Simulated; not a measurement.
The numbers below are computed, except where a source is named.
Species: Tc XVII. Configuration: [Ar] 3d9. Code: a radial shooting solver on a logarithmic mesh with Libxc functionals. Model: Dirac Kohn-Sham, PBE, spin-unpolarised, spherical densities, point nucleus; open shells are shared between the two j in proportion to 2j + 1; speed of light set to 1370.36 atomic units (10 times the physical value, a model run).

Spin-orbit splittings of the eigenvalues, e(l+1/2) - e(l-1/2), with zeta = 2 splitting/(2l+1) and mean radii in bohr:

shell,occ.,splitting (eV),zeta (eV),<r> j=l-1/2,<r> j=l+1/2
2p,6,1.119,0.7457,0.1322,0.1323
3p,6,0.1961,0.1308,0.4102,0.4103
3d,9,0.04175,0.01670,0.3806,0.3806

Time and hardware: the calculation behind this needed 0.07 s (wall time) on one thread (processor not recorded).
